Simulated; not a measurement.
Reactions of `[AlH2][NH][SiH2]Cl`.

Program: an electronic-structure code. Geometries: PBE0-D4/def2-TZVP. ΔE: electronic, gas phase. CCSD(T)/CBS is the MP2 limit (def2-TZVPP, def2-QZVPP) plus CCSD(T) − MP2 in def2-TZVPP, frozen cores. This one scheme is used for every species. For Ge, Mg outer-core shells are correlated without core-valence functions, which leaves a few kJ/mol of doubt a bond. Scalar relativity is left out up to krypton. One conformer a species, not always the lowest.

Task: Order these by ΔE at CCSD(T)/CBS, lowest first. (Estimate.)
A. `[AlH2][NH][SiH2]Cl` + `C[Si](C)([SiH3])Cl` → `C[Si]([AlH2])([SiH3])Cl` + `CN[SiH2]Cl`
B. `[AlH2][NH][SiH2]Cl` + `C=NC(=C)F` → `C=N[SiH2]Cl` + `C=C(F)[NH][AlH2]`
C. `[AlH2][NH][SiH2]Cl` + `[F][Mg][O][SiH3]` → `[AlH2][NH][SiH2]O[SiH3]` + `[F][Mg][Cl]`
D. `[AlH2][NH][SiH2]Cl` + `C[SiH2][SiH2]O` → `O[SiH2][AlH2]` + `C[SiH2]N[SiH2]Cl`
E. `[AlH2][NH][SiH2]Cl` + `C=O` → `O=C[SiH2]Cl` + `[NH2][AlH2]`
F. `[AlH2][NH][SiH2]Cl` + `SC[NH][GeH3]` → `Cl[SiH2][NH][GeH3]` + `[AlH2][NH]CS`
G. `[AlH2][NH][SiH2]Cl` + `CO[SiH](O)F` → `O[SiH](F)O[SiH2]Cl` + `C[NH][AlH2]`
H. `[AlH2][NH][SiH2]Cl` + silanol → `[AlH2][NH][SiH2]O[SiH3]` + HCl

Result: G (-64.3 kJ/mol), C (-56.0 kJ/mol), H (-15.7 kJ/mol), F (+1.8 kJ/mol), B (+32.0 kJ/mol), D (+48.4 kJ/mol), E (+90.4 kJ/mol), A (+194.6 kJ/mol).

Largest T1 diagnostic: 0.015, for `C=O`.

Wall-clock times of runs on species here (2 to 14 atoms): PBE0-D4/def2-TZVPP single point (24 runs), 0.2 to 6 s each on 2 to 4 threads, plus one NVIDIA H100 GPU for one of the runs; PBE0-D4/def2-TZVP vibrational analysis (20 runs), 1.5 s to 4.1 min each on 2 to 4 threads. They ran on various AMD EPYC, Arm Neoverse and Intel Xeon processors (where recorded). Some hosts and some GPUs were shared with other jobs. The program was a development build.
